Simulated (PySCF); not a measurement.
## Correlation energy of No⁸⁶⁺ (nobelium, charge +86)

Starting occupation: [Ne] 3s2 3p4, 3p1/2 with m_j = -1/2, +1/2, 3p3/2 with m_j = +1/2, +3/2. Calculation: PySCF 2.14, in an uncontracted even-tempered set (17 s from 38 bohr⁻², ratio 2.4; 15 p from 50 bohr⁻², ratio 2.4; 4 d from 170 bohr⁻², ratio 2.6; 4 f from 250 bohr⁻², ratio 2.6); X2C-1e with screened-nucleus spin-orbit coupling, Gaussian nucleus. Frozen: 1s2; 14 electrons correlated; the 50 highest virtual spinors left out.

MP2 pair energies summed by pair of shells (mhartree):

```
       pair  energy  share (%)
2p3/2-2p3/2  -95.34       14.0
2p1/2-2p3/2  -93.61       13.7
2p3/2-3p1/2  -50.06        7.3
3p1/2-3p3/2  -49.74        7.3
2p3/2-2s1/2  -46.29        6.8
3p3/2-3s1/2  -45.42        6.7
3p1/2-3s1/2  -36.54        5.4
2p3/2-3s1/2  -35.47        5.2
2p3/2-3p3/2  -34.81        5.1
3p1/2-3p1/2  -29.79        4.4
2p1/2-2s1/2  -27.41        4.0
2p1/2-2p1/2  -24.35        3.6
2p1/2-3p1/2  -15.66        2.3
2s1/2-2s1/2  -15.04        2.2
2p1/2-3p3/2  -13.75        2.0
2s1/2-3p1/2  -13.08        1.9
3s1/2-3s1/2  -12.98        1.9
2p1/2-3s1/2  -12.87        1.9
3p3/2-3p3/2  -11.12        1.6
2s1/2-3s1/2  -10.23        1.5
2s1/2-3p3/2   -8.11        1.2
```

Total MP2 correlation energy: -681.71 mhartree.

At this charge the one-electron X2C treatment keeps the bare 1/r₁₂, with no two-electron picture change or Breit term. The effect here is smaller than on the frozen 1s shell.

Time and hardware: the PySCF run behind this took 2.3 s on one thread of Arm Neoverse N1. The host was shared with other jobs. Work shared with other runs, such as the integrals, isn't counted.
